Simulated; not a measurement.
Values are calculated unless marked as measured or tabulated.
Zn VII, configuration [Ne] 3s2 3p5.5 3d6 4s0.5 (fractional occupations, a model configuration). Code: a radial shooting solver on a logarithmic mesh with Libxc functionals. Model: Dirac Kohn-Sham, revPBE, spin-unpolarised, spherical densities, point nucleus; open shells are shared between the two j in proportion to 2j + 1.

Normalised radial functions P(r) = r R(r) (large component), r in bohr:

r,3p3/2,4s1/2
0.002797,0.0025,0.0478
0.003205,0.0032,0.0539
0.003642,0.0041,0.0603
0.00414,0.0053,0.0672
0.004705,0.0067,0.0748
0.005348,0.0086,0.0830
0.006078,0.0110,0.0919
0.006908,0.0140,0.1014
0.007851,0.0178,0.1114
0.008923,0.0226,0.1219
0.01022,0.0290,0.1333
0.01162,0.0366,0.1441
0.01321,0.0461,0.1547
0.01501,0.0579,0.1646
0.01706,0.0724,0.1734
0.01939,0.0902,0.1805
0.02204,0.1118,0.1851
0.02504,0.1379,0.1864
0.02846,0.1690,0.1834
0.03261,0.2082,0.1743
0.03706,0.2512,0.1592
0.04212,0.3003,0.1368
0.04788,0.3553,0.1061
0.05441,0.4153,0.0669
0.06185,0.4787,0.0194
0.07029,0.5429,-0.0355
0.07989,0.6042,-0.0957
0.0908,0.6575,-0.1580
0.104,0.6983,-0.2214
0.1182,0.7136,-0.2720
0.1344,0.6983,-0.3070
0.1527,0.6444,-0.3190
0.1736,0.5451,-0.3016
0.1973,0.3967,-0.2503
0.2242,0.1999,-0.1640
0.2548,-0.0390,-0.0464
0.2896,-0.3070,0.0929
0.3318,-0.6023,0.2476
0.3771,-0.8652,0.3783
0.4286,-1.0873,0.4719
0.4872,-1.2450,0.5072
0.5537,-1.3214,0.4692
0.6293,-1.3106,0.3528
0.7153,-1.2188,0.1651
0.8129,-1.0633,-0.0741
0.9239,-0.8686,-0.3346
1.059,-0.6495,-0.5945
1.203,-0.4575,-0.7863
1.367,-0.2970,-0.8991
1.554,-0.1763,-0.9193
1.766,-0.0945,-0.8507
2.007,-0.0452,-0.7145
2.282,-0.0190,-0.5433
2.593,-0.0069,-0.3715
2.947,-0.0021,-0.2257
3.377,-0.0005,-0.1149
3.838,-0.0001,-0.0523
4.362,0.0000,-0.0202
4.957,0.0000,-0.0065
5.634,0.0000,-0.0017

3p3/2: eigenvalue -206.64 eV, 1 radial node at r = 0.250 bohr, <r> = 0.673 bohr, 90 % of the charge inside 1.02 bohr. 4s1/2: eigenvalue -83.092 eV, 3 radial nodes at r = 0.0648, 0.266, 0.783 bohr, <r> = 1.62 bohr, 90 % of the charge inside 2.33 bohr.

Cost: the calculation behind this took 0.1 s of wall time on one thread (processor not recorded).
